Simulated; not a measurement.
Geometry (Å), basis def2-TZVPD:
```xyz
2

Cs     0.00000     0.00000    -0.69879
Cl     0.00000     0.00000     2.26080
```

Output of a run of the program:

```
WARN dft: RAYON_NUM_THREADS=1 ignored (pool sized by the plan → 1); use --threads N
Functional definition: PBE0
integrals: 0.02 GiB planned
617 factors; their error is unknown
mean field: 0.26 GiB planned
mean field evaluation 1: about -13064.6077 eV, gradient 5.3e0 eV
mean field evaluation 2: about -13064.7529 eV, gradient 2.8e0 eV
mean field evaluation 4: about -13064.7907 eV, gradient 2.6e-1 eV
mean field evaluation 8: about -13064.8212 eV, gradient 3.5e-3 eV
mean field evaluation 16: about -13064.8212 eV, gradient 5.3e-5 eV
mean field evaluation 32: about -13064.7236 eV, gradient 9.2e-1 eV
mean field -13064.82124416 eV, -480.1233250690 hartree, gradient 7.9e-6 eV, S^2 2.004154; 3 other end points of the search recorded, 0 dependent functions left out
reference -13064.82128532 eV, -480.1233265817 hartree; 14, 12 occupied and 64, 66 virtual orbitals, 617 factors
Total energy: -13064.82128532 eV, -480.1233265817 hartree
```

Question: Write an input that produces this run.

Answer: The 14 and 12 occupied orbitals and S^2 of 2.004 mark a triplet, an excited state of the CsCl molecule, whose ground state is a closed-shell singlet. Several inputs could match; the one computed here: 
Input:
```yaml
crystal:
  periodic: [false, false, false]
  atoms:
    - {symbol: Cs, position_ang: [-0.00000000, -0.00000000, -0.69879311]}
    - {symbol: Cl, position_ang: [0.00000000, 0.00000000, 2.26080125]}
basis:
  gaussian:
    orbitals: def2-TZVPD
hamiltonian:
  xc: {name: PBE0}
magnetization: {spin_polarized: true, initial_magnetization: 2}
```
